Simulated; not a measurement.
Tl3+, configuration [Xe] 4f14 5d10.

Method: scalar-relativistic Kohn-Sham, r2SCAN, spin-polarised, spherical densities, finite nucleus; meta-GGA in the generalised Kohn-Sham scheme; Fermi nuclear charge, rms radius 5.4759 fm; computed with a radial shooting solver on a logarithmic mesh with Libxc functionals.

Energy parts (eV):
total: -550785.78
kinetic: 620016.40
electron-nucleus: -1371032.96
Hartree: 210520.96
exchange-correlation: -10290.18

Orbitals (lengths in bohr, moments of r in powers of bohr; <r^-3> diverges for s and p1/2; r(90%) holds 90 % of the orbital's charge):
orbital  occ.  eigenvalue (eV)  r(90%)      <r^2>  <r^-3>      <r>
1s          2        -85716.37  0.0299  0.0003690       -  0.01632
2s          2        -15315.72   0.107   0.005605       -  0.06875
2p          6        -13177.40   0.102   0.004756   28150  0.06235
3s          2        -3689.660   0.260    0.03602       -   0.1774
3p          6        -3071.526   0.268    0.03724    6517   0.1792
3d         10        -2428.980   0.252    0.03090   794.8   0.1625
4s          2        -853.1156   0.561     0.1729       -   0.3916
4p          6        -649.6232   0.604     0.1977    1586   0.4172
4d         10        -409.6275   0.654     0.2230   170.9   0.4396
4f         14        -144.5765   0.745     0.2629   34.10   0.4677
5s          2        -162.7887    1.26     0.8692       -   0.8806
5p          6        -107.3902    1.46      1.146   281.7    1.008
5d         10         -44.6965    2.01      2.054   19.27    1.333

The highest occupied level is 5d at -44.696 eV. Summed over all electrons, <r^2> = 37.25 bohr^2, which gives a Langevin (diamagnetic) susceptibility term of -29.5 x 10^-6 cm^3/mol.

Time and hardware: the calculation behind this took 0.21 s on one thread (processor not recorded).
